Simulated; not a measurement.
Species: Pa42+. Configuration: [Kr] 4d10 4f3.

Method: non-relativistic Kohn-Sham, TPSS, spin-polarised, spherical densities, point nucleus; open shells are filled with parallel spins first (spin-orbit coupling, left out, can overturn this in heavy ions); meta-GGA in the generalised Kohn-Sham scheme; relativity is left out, which matters for an element this heavy; computed with a radial shooting solver on a logarithmic mesh with Libxc functionals.

Energy parts (hartree):
part                       energy
total                 -23946.7202
kinetic                23943.7518
electron-nucleus      -53464.7641
Hartree                 5929.3159
exchange-correlation    -355.0238

Orbitals (lengths in bohr, moments of r in powers of bohr; <r^-3> diverges for s and p1/2; r(max) is where P^2 peaks):
orbital  occ.  eigenvalue (hartree)   r(max)  <r^-3>      <r^2>      <r>
1s down     1             -3674.876  0.01103       -  0.0003687  0.01661
1s up       1             -3674.875  0.01103       -  0.0003687  0.01661
2s up       1             -688.9171  0.05970       -   0.005669  0.06957
2s down     1             -688.9096  0.05970       -   0.005669  0.06957
2p up       3             -668.1596  0.04623   27170   0.004166  0.05869
2p down     3             -668.1549  0.04623   27170   0.004165  0.05869
3s up       1             -220.0124   0.1610       -    0.03369   0.1721
3s down     1             -219.7843   0.1609       -    0.03366   0.1720
3p up       3             -210.0992   0.1509    6230    0.03074   0.1632
3p down     3             -209.8919   0.1508    6242    0.03070   0.1631
3d up       5             -191.7353   0.1178    1127    0.02328   0.1416
3d down     5             -191.5835   0.1177    1129    0.02324   0.1415
4s up       1             -95.69071   0.3397       -     0.1356   0.3477
4s down     1             -95.47542   0.3398       -     0.1358   0.3480
4p up       3             -91.11133   0.3350    1881     0.1339   0.3443
4p down     3             -90.88742   0.3351    1872     0.1342   0.3447
4d up       5             -82.79459   0.3192   324.8     0.1271   0.3336
4d down     5             -82.54597   0.3194   323.1     0.1275   0.3342
4f up       3             -72.05432   0.2620   89.18     0.1063   0.3060
4f down     0             -71.74106   0.2624   88.93     0.1068   0.3066
5s up       0             -53.05504   0.6198       -     0.4109   0.6075
5s down     0             -52.96329   0.6207       -     0.4120   0.6083
5p up       0             -50.87951   0.6242   744.1     0.4184   0.6118
5p down     0             -50.78694   0.6251   740.0     0.4195   0.6127

The highest occupied level is 4f up at -1960.7 eV. Virial ratio -V/T = 2.00012. The electron density at the nucleus is 5.436e+05 e/bohr^3. Summed over all electrons, <r^2> = 3.189 bohr^2, which gives a Langevin (diamagnetic) susceptibility term of -2.53 x 10^-6 cm^3/mol. For comparison, the ionisation energy in NIST's Atomic Spectra Database is 1980 eV (theoretical). In exact Kohn-Sham theory the highest level is minus the ionisation energy, but local and semilocal functionals leave it too shallow, through self-interaction and a potential that decays too fast; potentials with the right tail come closer.

Run time: the run behind this took 0.21 s of wall time on one thread (processor not recorded).
